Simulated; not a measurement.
Computed with an electronic-structure code on PBE0-D4/def2-TZVP structures; ΔE is electronic, products minus reactants. CCSD(T)/CBS adds triple-zeta CCSD(T) − MP2 to the extrapolated MP2 energy (def2 sets, frozen cores). This one scheme is used for every species. DFT in def2-TZVPP. One conformer a species, not always the lowest.

`C[SiH](F)[O][AlH2]` + `CC` → `CC[SiH](C)F` + `[OH][AlH2]`  (formal exchange of groups at the Si–O bond)

`C[SiH](F)[O][AlH2]`:

Z-matrix (Å, degrees):
```
C
Si 1 1.848
H 1 1.093 2 110.9
H 1 1.093 2 110.5 3 -120.0
H 1 1.093 2 110.8 3 120.1
F 2 1.602 1 108.1 3 -60.8
O 2 1.613 1 111.3 3 58.8
H 2 1.483 1 112.8 3 -177.9
Al 7 1.687 2 167.9 1 -128.3
H 9 1.579 7 117.0 2 -172.3
H 9 1.578 7 118.7 2 8.1
```

`CC`:

Cartesian coordinates in Å:
```
C 0.256 -0.701 -0.138
C -0.256 0.701 0.138
H 0.878 -0.729 -1.036
H 0.861 -1.075 0.692
H -0.566 -1.405 -0.287
H -0.878 0.729 1.036
H -0.861 1.075 -0.692
H 0.566 1.405 0.287
```

`CC[SiH](C)F`:

Z-matrix (Å, degrees):
```
C
C 1 1.527
H 1 1.093 2 111.3
H 1 1.093 2 111.6 3 120.1
H 1 1.093 2 111.6 3 -119.9
Si 2 1.864 1 114.4 3 58.5
H 2 1.096 1 110.4 3 -63.1
H 2 1.097 1 110.6 3 -179.6
F 6 1.610 2 108.0 1 -61.1
C 6 1.858 2 113.1 1 58.2
H 6 1.489 2 110.3 1 -177.3
H 10 1.093 6 111.3 2 -58.6
H 10 1.094 6 110.5 2 61.5
H 10 1.092 6 110.8 2 -178.9
```

`[OH][AlH2]`:

Z-matrix (Å, degrees):
```
Al
O 1 1.696
H 1 1.585 2 119.7
H 1 1.577 2 116.0 3 -180.0
H 2 0.956 1 123.4 3 -0.0
```

Problem. Is it downhill or uphill in electronic energy at CCSD(T)/CBS, and by how much? (Best estimate.)

Solution. The calculation gave: Uphill: ΔE = +141.8 kJ/mol.

Problem. What do these levels give: PBE-D4, PBE, r2SCAN, PBE0, SCS-MP2/def2-TZVPP, CCSD/CBS(def2)? (Best estimate.)

Solution. The program gave: PBE-D4 127.3, PBE 129.7, r2SCAN 142.5, PBE0 136.4, SCS-MP2/def2-TZVPP 147.3, CCSD/CBS(def2) 145.4 kJ/mol.

Largest T1 diagnostic among the species: 0.012.

From PBE to PBE0 (25 % exact exchange), in def2-TZVPP and without D4, ΔE moves by +6.7 kJ/mol. In def2-TZVPP, CCSD(T) changes the Hartree–Fock value by −25.9 kJ/mol (the triples alone add −3.5 kJ/mol) and MP2 changes it by −26.1 kJ/mol. The D4 term adds −3.7 kJ/mol with B3LYP and −2.1 kJ/mol with PBE0; it sums over pairs of atoms, weighted by their polarisabilities, and B3LYP, whose exchange is more repulsive, gets the larger term.

B3LYP here is the variant with VWN-RPA as its local correlation; programs differ in this.

Wall-clock times of runs on species here (5 to 14 atoms): PBE-D4/def2-TZVPP single point (4 runs), 0.7 to 2 s each; PBE0-D4/def2-TZVPP single point (4 runs), 0.65 to 2.4 s each; PBE0-D4/def2-TZVP relaxation (4 runs), 2.7 to 79 s each; PBE0-D4/def2-TZVP vibrational analysis (3 runs), 20 to 81 s each; CCSD(T)/def2-TZVPP single point (4 runs), 2.9 s to 2 min each. They ran on 2 to 4 threads of AMD EPYC 9R45 or Arm Neoverse V2 (where recorded). Some hosts were shared, and the program was a development build.
